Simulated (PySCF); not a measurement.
Series: adamantane-like sesquioxide and sesquichalcogenide cages. All species are isolated molecules in the gas phase. Each species was relaxed from one start; no search for lower structures was made at this level. Multiplicities of some members were assumed. In the def2 sets, heavy atoms carry core potentials.

The HOMO–LUMO gap from two functionals at the same geometries (B3LYP-D3(BJ)/def2-SVP), both in PySCF: PBE-D3(BJ)/def2-SVP and ωB97X-D3(BJ)/def2-SVP. 

```json
[
 {"species": "In4O6", "ωB97X-D3(BJ)/def2-SVP (eV)": "7.30"},
 {"species": "B4O6", "ωB97X-D3(BJ)/def2-SVP (eV)": "10.36"},
 {"species": "P4O6", "ωB97X-D3(BJ)/def2-SVP (eV)": "11.42"},
 {"species": "Sb4S6", "ωB97X-D3(BJ)/def2-SVP (eV)": "8.32"}
]
```

### Question
What does PBE-D3(BJ)/def2-SVP give for each?

### Answer

- In4O6: 0.74
- B4O6: 2.74
- P4O6: 4.57
- Sb4S6: 2.70
Over these rows, drawn at random from the members with no instability flagged (it was tested for open shells, ions and some series alone), PBE minus ωB97X-D3(BJ): mean -6.66 eV, from -7.62 eV to -5.61 eV.
